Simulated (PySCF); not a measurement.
Isomers C$_{7}$H$_{11}$N$_{2}$P:

A. `Cc1cpc(N(C)C)cn1`
B. `CCc1nn(C2CC2)cp1`
C. `C=Cc1pcnn1C(C)C`
D. SMILES c1ncc(C)c(N(C)C)p1

Spectrum 1. 1H NMR (500 MHz, computed): δ 10.30 (m, 1H), 8.95 (m, 1H), 2.94 (s, 6H), 2.44 (s, 3H). 13C{1H} NMR (computed): δ 200.9 (C), 186.9 (CH), 157.1 (CH), 127.3 (C), 45.8 (CH3), 21.5 (CH3).

Spectrum 2. 1H NMR (500 MHz, computed): δ 8.71 (m, 1H), 7.02 (m, 1H), 6.99 (m, 1H), 5.68 (m, 1H), 4.48 (sept, 1H), 1.55 (d, 6H). 13C{1H} NMR (computed): δ 179.5 (C), 166.1 (CH), 132.9 (CH), 125.3 (CH2), 53.4 (CH), 24.9 (CH3).

Spectrum 3. 1H NMR (500 MHz, computed): δ 8.54 (m, 1H), 8.42 (m, 1H), 3.27 (s, 6H), 2.77 (s, 3H). 13C{1H} NMR (computed): δ 170.8 (C), 152.8 (C), 151.0 (CH), 136.5 (CH), 44.3 (CH3), 29.0 (CH3).

Spectrum 4. 1H NMR (500 MHz, computed): δ 8.62 (m, 1H), 3.47 (m, 1H), 2.97 (m, 2H), 1.60 (m, 2H), 1.56 (t, 3H), 0.94 (m, 2H). 13C{1H} NMR (computed): δ 190.4 (C), 162.9 (CH), 37.9 (CH), 28.8 (CH2), 16.0 (CH3), 10.9 (CH2).

Calculated, not measured (PySCF 2.14): σ from GIAO-PBE0/pcSseg-1, GFN2-xTB structure. Single conformer, no solvent, no relativistic terms, averaged over atoms made equivalent by symmetry, fast rotation or ring inversion.

Chemical shifts δ = σref − σ; TMS for 1H (σ = 31.72 ppm), 13C (σ = 186.93 ppm), all at this level. Splittings of carbon signals by F and P are missing where no couplings were computed. Where no couplings were computed, multiplicities follow the n + 1 count of equivalent neighbours, and m marks all less simple cases (inequivalent or close neighbours, rings, F or P nearby). Shifts are as computed. Against solution values, carbons near 30 ppm lie about +3 ppm off and those near 130 ppm about +5 ppm. Of 1211 compounds with measured shifts, 218 miss one by over three times the rms of a fit or turn the order of signals round; such compounds aren't used in these exercises.

**Question.** Match each spectrum to its structure.

**Answer.** 1–D, 2–C, 3–A, 4–B.

- Spectrum 1 (D): 6 13C signals; δC 200.9 is an aromatic carbon bearing nitrogen; δC 186.9 is an aromatic CH next to a ring nitrogen.
- Spectrum 2 (C): 6 13C signals; δC 166.1 is an aromatic CH next to a ring nitrogen; δC 132.9 is an alkene CH.
- Spectrum 3 (A): 6 13C signals; δC 170.8 is an aromatic carbon bearing nitrogen; δC 44.3 is a methyl carbon bonded to N.
- Spectrum 4 (B): 6 13C signals; δC 162.9 is an aromatic CH next to a ring nitrogen; δC 37.9 is a three-membered-ring carbon.

Timing: 4 timed runs behind this (PBE0/pcSseg-1 NMR shielding; inputs of 21 atoms) needed 45 s to 3.3 min of wall time each, on one thread of Arm Neoverse V2 (where recorded). Some hosts were shared with other jobs, which can slow a run.
